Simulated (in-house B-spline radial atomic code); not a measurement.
Radial electron density of neutral americium, [Rn] 5f7 7s2. Level of theory: scalar-relativistic (X2C) Hartree-Fock, spin-polarised, averaged over the determinants with the given up and down occupations, Fermi nucleus of rms radius 5.9048 fm; calculated with a B-spline radial code for spherical atoms.

One-electron X2C: radii and densities carry no picture-change correction, so inner-shell <1/r> comes out high (for 1s by about 2 % at Z = 33, 5 % at 54, 10 % at 75, 30 % at 118) and <r> low.

Columns: r (bohr), 4πr²n(r) (electrons per bohr), bar.

```
0.000211    7.704 ##
0.000267    10.29 ##
 0.00034    13.71 ###
0.000431    18.01 ####
0.000548    23.57 #####
0.000696    30.56 #######
0.000883    39.24 #########
 0.00112    49.86 ############
 0.00142    62.56 ###############
 0.00181    77.65 ##################
  0.0023    94.25 ######################
 0.00292    111.5 ##########################
 0.00371      128 ##############################
 0.00471    141.3 #################################
 0.00598    148.9 ###################################
 0.00759    148.7 ###################################
 0.00964    140.7 #################################
  0.0122    128.8 ##############################
  0.0156    120.7 ############################
  0.0198    126.6 #############################
  0.0251    148.9 ###################################
  0.0319    177.2 #########################################
  0.0405    188.8 ############################################
  0.0514    172.5 ########################################
  0.0653    149.6 ###################################
  0.0829    155.5 ####################################
   0.105    179.9 ##########################################
   0.134    168.8 #######################################
    0.17    124.9 #############################
   0.216    115.8 ###########################
   0.274    133.5 ###############################
   0.348    108.6 #########################
   0.442    61.37 ##############
   0.561    44.46 ##########
   0.712    40.48 #########
   0.905    28.46 #######
    1.15    17.94 ####
    1.46    11.99 ###
    1.85    6.965 ##
    2.35    3.066 #
    2.99    1.249 
     3.8    0.706 
    4.82   0.4501 
    6.12    0.217 
    7.77  0.06707 
    9.87  0.01178 
    12.5 0.001062 
    15.9 3.775e-05
```

On this grid the curve has 4 maxima, near 0.00598, 0.0405, 0.105, 0.274 bohr.

The 7s up radial function P(r) = rR(r), positive near the nucleus:

```tsv
r (bohr)	P
0.000211	0.01151
0.00034	0.01533
0.000548	0.02004
0.000883	0.02571
0.00142	0.0321
0.0023	0.03852
0.00371	0.04272
0.00598	0.0407
0.00964	0.02644
0.0156	-0.004822
0.0251	-0.04312
0.0405	-0.05017
0.0653	0.01528
0.105	0.07535
0.17	-0.03204
0.274	-0.08635
0.442	0.1271
0.712	0.008093
1.15	-0.2343
1.85	0.09342
2.99	0.4993
4.82	0.4608
7.77	0.172
12.5	0.02004
```

Run time: a run of the calculation behind this took 0.76 s of wall time on one thread (processor not recorded).
